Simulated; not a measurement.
Reaction (formal exchange of groups at a B–C bond): `CB(F)F` + `CCOCF` → `CCOB(F)F` + `CCF`

Computed with an electronic-structure code on PBE0-D4/def2-TZVP structures; ΔE is electronic, products minus reactants. CBS: MP2 limit from def2 TZ/QZ plus the TZ coupled-cluster correction, frozen cores. DFT in def2-TZVPP. Each species was taken in one conformer, which may not be the lowest.

Problem. Is it downhill or uphill in electronic energy at CCSD(T)/CBS, and by how much? (Estimate.)

Solution. Computed: Downhill: ΔE = -122.1 kJ/mol.

Problem. What do these levels give: LDA (SPW92), r2SCAN-D4, r2SCANh-D4, BHLYP-D4, ωB97X-V, ωB97M-V, B2PLYP, r2SCANh, HF/def2-SVP, MP2/def2-TZVPP, HF/def2-QZVPP, CCSD/CBS(def2)? (Best estimate.)

Solution. The calculation gave: LDA (SPW92) -111.5, r2SCAN-D4 -117.4, r2SCANh-D4 -118.9, BHLYP-D4 -125.9, ωB97X-V -115.8, ωB97M-V -118.2, B2PLYP -120.9, r2SCANh -118.8, HF/def2-SVP -130.1, MP2/def2-TZVPP -122.7, HF/def2-QZVPP -130.1, CCSD/CBS(def2) -124.3 kJ/mol.

Largest T1 diagnostic among the species: 0.012.

At CCSD(T), def2-SVP lies −6.5 kJ/mol from the extrapolated value and def2-TZVPP +1.4 kJ/mol. In def2-TZVPP, CCSD(T) changes the Hartree–Fock value by +8.6 kJ/mol (the triples alone add +2.2 kJ/mol) and MP2 changes it by +6.7 kJ/mol. From PBE to PBE0 (25 % exact exchange), in def2-TZVPP and without D4, ΔE moves by −5.6 kJ/mol.

Wall-clock times of runs on species here (7 to 12 atoms): PBE0-D4/def2-TZVPP single point (4 runs), 1.1 to 4.5 s each; CCSD(T)/def2-TZVPP single point (4 runs), 9.5 s to 6.7 min each. They ran on 2 to 4 threads of various Arm Neoverse processors (where recorded). Some hosts were shared with other jobs. The program was a development build.
